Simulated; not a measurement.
System: B2H6 (charge 0, singlet). SMILES: B.B
Coordinates optimised at B3LYP-D3(BJ)/def2-TZVP:
```xyz
8

B      0.8790     0.0024     0.0017
B     -0.8790    -0.0024    -0.0017
H     -0.0027     0.9741    -0.0040
H      1.4545     0.0082     1.0391
H      1.4585    -0.0002    -1.0335
H      0.0027    -0.9741     0.0040
H     -1.4585     0.0002     1.0335
H     -1.4545    -0.0082    -1.0391
```

Wanted: atomisation energy (electronic, to ground-state atoms), in kcal/mol. Valence correlation only, unless marked. UHF or UKS for open shells. Spin-orbit coupling is left out. No relativistic terms. The coupled-cluster limit lacks core correlation, which all-electron functionals hold. Basis-set limits of correlation are two-point, X^-3; Hartree-Fock from the larger set. The bracket is a focal-point correction in the basis named.

```json
[
 {"level": "HF/def2-SVPD", "program": "unnamed code", "atomisation energy (kcal/mol)": "490.0"},
 {"level": "HF/def2-TZVPPD", "program": "unnamed code", "atomisation energy (kcal/mol)": "484.8"},
 {"level": "PBE/def2-TZVPD", "program": "unnamed code", "atomisation energy (kcal/mol)": "607.7"},
 {"level": "BLYP-D3(BJ)/def2-TZVPD", "program": "unnamed code + dftd3", "atomisation energy (kcal/mol)": "604.4"}
]
```

Q: What does RI-MP2/CBS(aug-cc-pVTZ,aug-cc-pVQZ)+[CCSD(T)-MP2]/aug-cc-pVTZ give?

A: 605.5 kcal/mol, so BLYP-D3(BJ)/def2-TZVPD differs from it by -1.1 kcal/mol.
